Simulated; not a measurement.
`NB/N=C/O` + H₂ → `BN=CO` + NH₃  (hydrogenolysis of a B–N bond)

Program: an electronic-structure code. Geometries: PBE0-D4/def2-TZVP. ΔE: electronic, gas phase. CCSD(T)/CBS is the MP2 limit (def2-TZVPP, def2-QZVPP) plus CCSD(T) − MP2 in def2-TZVPP, frozen cores. This one scheme is used for every species. Functionals use def2-TZVPP. B3LYP here is the variant with VWN-RPA as its local correlation; programs differ in this. HSE06 is defined as in plane-wave codes. One conformer a species, not always the lowest.

| level | ΔE (kJ/mol) |
| --- | --- |
| B3LYP-D4 | 82.6 |
| HSE06-D4 | 83.1 |
| HF/def2-TZVPP | 83.7 |
| CCSD/def2-TZVPP | 84.5 |

What does CCSD(T)/CBS give? (Best estimate.)

The calculation gave: +86.5 kJ/mol. The listed levels differ from it by -3.9, -3.4, -2.8, -2.0 kJ/mol.

What do rigid-rotor, harmonic-oscillator terms from PBE0-D4/def2-TZVP frequencies (298.15 K, 1 bar) make of the CCSD(T)/CBS value? (An estimate is asked.)

Computed: ΔZPE = +12.1 kJ/mol, ΔH = +97.3 kJ/mol, ΔS = 37 J/(mol·K), ΔG = +86.3 kJ/mol.

Largest T1 diagnostic among the species: 0.015.

In def2-TZVPP, CCSD(T) changes the Hartree–Fock value by +3.6 kJ/mol (the triples alone add +2.7 kJ/mol) and MP2 changes it by +9.1 kJ/mol. From BLYP to BHLYP (50 % exact exchange), in def2-TZVPP and without D4, ΔE moves by +8.8 kJ/mol. The D4 term adds +5.7 kJ/mol with B3LYP and +3.1 kJ/mol with PBE0; it sums over pairs of atoms, weighted by their polarisabilities, and B3LYP, whose exchange is more repulsive, gets the larger term.

CCSD(T)/CBS has its own doubt, a few kJ/mol and more with outer-core shells, so smaller differences from it don't rank the levels.

Wall-clock times of runs on species here (2 to 10 atoms): PBE0-D4/def2-TZVPP single point (4 runs), 0.05 to 3.6 s each; CCSD(T)/def2-QZVPP single point (2 runs), 0.15 to 10 s each; MP2/def2-QZVPP single point (2 runs), 22 to 28 s each; PBE0-D4/def2-TZVP vibrational analysis (4 runs), 0.15 s to 2.7 min each. They ran on 2 threads of various AMD EPYC and Arm Neoverse processors (where recorded). Some hosts were shared with other jobs. The program was a development build.
